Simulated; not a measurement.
The numbers below are computed, except where a source is named.
Problem. The hassium ion Hs+, configuration [Rn] 5f14 6d5 7s2 (the NIST ground configuration). Code: a radial shooting solver on a logarithmic mesh with Libxc functionals. Model: Dirac Kohn-Sham, PBE, spin-unpolarised, spherical densities, finite nucleus; open shells fill j = l - 1/2 first; Fermi nuclear charge, rms radius 5.97 fm (estimated from 0.836 A^(1/3) + 0.57 fm). Some entries of the table are withheld. Estimate them.

orbital  occ.  eigenvalue (hartree)  <r> (bohr)  <1/r> (bohr^-1)
1s1/2       2             -6375.340     0.01052            169.8
2s1/2       2             -1272.667     0.04319            44.90
2p1/2       2             -1237.799     0.03386            45.29
2p3/2       4             -913.2322     0.04655            27.52
3s1/2       2             -337.4339      0.1139            15.89
3p1/2       2             -320.5759      0.1056            15.89
3p3/2       4             -242.7707      0.1282            11.16
3d3/2       4             -216.3172      0.1095            11.06
3d5/2       6             -202.4158      0.1158            10.30
4s1/2       2             -94.35538      0.2447            6.783
4p1/2       2             -86.21704      0.2404            6.698
4p3/2       4             -64.38574      0.2822            5.086
4d3/2       4             -51.66798      0.2741            4.917
4d5/2       6             -48.00723      0.2855            4.647
4f5/2       6             -31.27870      0.2655            4.427
4f7/2       8             -30.21891      0.2708            4.326
5s1/2       2             -23.60305      0.4883            3.118
5p1/2       2             -20.05209      0.4981            3.013
5p3/2       4             -14.00492      0.5824            2.387
5d3/2       4              -8.82392      0.6225            2.177
5d5/2       6              -7.95110      0.6491            2.066
6s1/2       2              -4.14644       1.029              (1)
6p1/2       2              -2.95281       1.113            1.229
5f5/2       6              -1.98015      0.7934            1.648
6p3/2       4              -1.83277       1.361           0.9581
5f7/2       8              -1.81524      0.8141            1.604
7s1/2       2              -0.56693       2.625              (2)
6d3/2       4              -0.55019       1.897           0.6799
6d5/2       1              -0.47343       2.041           0.6292

Solution. 
(1) 6s1/2 <1/r> (bohr^-1): 1.346
(2) 7s1/2 <1/r> (bohr^-1): 0.4851

The run behind this took 0.28 s on one thread (processor not recorded).
